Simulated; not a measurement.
Reaction (redistribution): `SB(S)Br` + `CC[CH2][ZnH]` → `CCB(S)Br` + `S[CH2][ZnH]`

Program: an electronic-structure code. Geometries: PBE0-D4/def2-TZVP. ΔE: electronic, gas phase. CCSD(T)/CBS is the MP2 limit (def2-TZVPP, def2-QZVPP) plus CCSD(T) − MP2 in def2-TZVPP, frozen cores. DFT in def2-TZVPP. For Br outer-core shells are correlated without core-valence functions, which leaves a few kJ/mol of doubt a bond. Scalar relativity is left out up to krypton. One conformer a species, not always the lowest.

```csv
level,ΔE (kJ/mol)
r2SCAN-D4,65.7
PBE0,64.4
MP2/def2-TZVPP,69.2
SCS-MP2/def2-TZVPP,66.7
CCSD/def2-TZVPP,63.4
HF/CBS(def2),55.4
MP2/CBS(def2),66.1
CCSD/CBS(def2),60.3
```

Task: What does CCSD(T)/CBS give? (An estimate is asked.)

Result: The calculation gave: +61.9 kJ/mol. The listed levels differ from it by 3.8, 2.5, 7.3, 4.8, 1.5, -6.5, 4.2, -1.6 kJ/mol.

Largest T1 diagnostic among the species: 0.014.

In def2-TZVPP, CCSD(T) changes the Hartree–Fock value by +8.2 kJ/mol (the triples alone add +1.6 kJ/mol) and MP2 by +12.3 kJ/mol.

Wall times of runs on species here (6 to 12 atoms): PBE0-D4/def2-TZVPP single point (4 runs), 3.7 to 4.5 s each; CCSD(T)/def2-TZVPP single point (2 runs), 93 s to 5.6 min each. They ran on 2 to 4 threads of Arm Neoverse V1 (where recorded). Some hosts were shared, and the program was a development build.
